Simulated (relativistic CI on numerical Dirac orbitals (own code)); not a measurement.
**Lr4+ (5f13) in a crystal field**

Calculated by Dirac-Coulomb-Breit CI, orbitals from a KLI potential per configuration, model QED (radiative potential, 1s self-energy scaled to tabulated hydrogen-like ionisation energies), one configuration in a parametric crystal field, unscaled Slater integrals (own radial code).

Field parameters in Wybourne normalisation; cubic f-shell fields have B⁴₄ = √(5/14) B⁴₀ and B⁶₄ = −√(7/2) B⁶₀. The field is a parameter set, without covalency.

S is read from ⟨S²⟩ = S(S + 1).

Powder χT (cm³ K mol⁻¹) by Van Vleck's formula, with temperature-independent terms:

```csv
Field,2 K,5 K,10 K,20 K,50 K,100 K,200 K,300 K
"C2v, B20 = -1190, B22 = -480, B40 = -2050, B42 = 1060, B44 = 1920, B60 = -1480, B62 = -1010, B64 = 40, B66 = 1580 cm⁻¹",1.09,1.13,1.2,1.33,1.65,1.84,1.99,2.09
"D4h, B20 = 2450, B40 = 3120, B44 = 1420, B60 = 110, B64 = 1290 cm⁻¹",1.36,1.37,1.38,1.41,1.49,1.62,1.86,2.04
"Oh, B40 = -9260, B60 = -2550 cm⁻¹",1.11,1.12,1.12,1.14,1.18,1.25,1.4,1.54
"Oh, B40 = -4580, B60 = -2450 cm⁻¹",1.09,1.11,1.14,1.21,1.4,1.7,2.04,2.15
"Oh, B40 = -3930, B60 = 1320 cm⁻¹",1.14,1.15,1.16,1.17,1.21,1.27,1.41,1.54
"Oh, B40 = -10230, B60 = 1480 cm⁻¹",1.16,1.16,1.16,1.17,1.19,1.22,1.28,1.34
```

Problem. For C2v, B20 = -1190, B22 = -480, B40 = -2050, B42 = 1060, B44 = 1920, B60 = -1480, B62 = -1010, B64 = 40, B66 = 1580 cm⁻¹: what effective moment follows at 300 K?

Solution. μ_eff = √(8χT) = 4.09 μB. The LS value g√(J(J + 1)) of the free ion's 2F°_7/2 level is 4.54 μB.
